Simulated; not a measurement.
C₃H₆F₂Ge (`C=C[CH2][GeH]([F])[F]`) at its PBE0-D4/def2-TZVP geometry, where that method's forces vanish. Charge 0, multiplicity 1.

```xyz
12

C     1.6431   -0.1220   -1.2992
C     0.4141   -0.4783   -0.9484
C    -0.6017    0.4385   -0.3601
Ge   -0.8306    0.0782    1.5343
F    -2.1381    1.0400    2.1368
F    -1.3865   -1.5528    1.7027
H     2.3433   -0.8420   -1.7046
H     1.9892    0.9025   -1.2021
H     0.1098   -1.5159   -1.0627
H    -1.5877    0.3062   -0.8140
H    -0.3131    1.4872   -0.4648
H     0.3582    0.2583    2.4821
```

Question: What forces (eV/Å) does r2SCAN-D4/def2-TZVPP give on these atoms in the Gaussian-basis code of the program? (Best estimate.)

Answer: The calculation gave: 
```
C1   0.221  0.053 -0.067
C2  -0.132 -0.096  0.039
C3  -0.049  0.057 -0.041
Ge4  0.079  0.015  0.048
F5  -0.034  0.013  0.008
F6  -0.012 -0.024 -0.007
H7  -0.012  0.012  0.009
H8  -0.008 -0.010  0.002
H9  -0.013 -0.002  0.007
H10 -0.010 -0.004  0.023
H11  0.001 -0.003  0.006
H12 -0.030 -0.009 -0.026
```

Wall times of runs on this molecule (12 atoms): PBE0-D4/def2-TZVPP single point, 2.3 s; PBE0-D4/def2-TZVP vibrational analysis, 2.4 min. They ran on one NVIDIA H100 GPU, with 3 threads (processor not recorded). Some GPUs were shared with other jobs. The program was a development build.
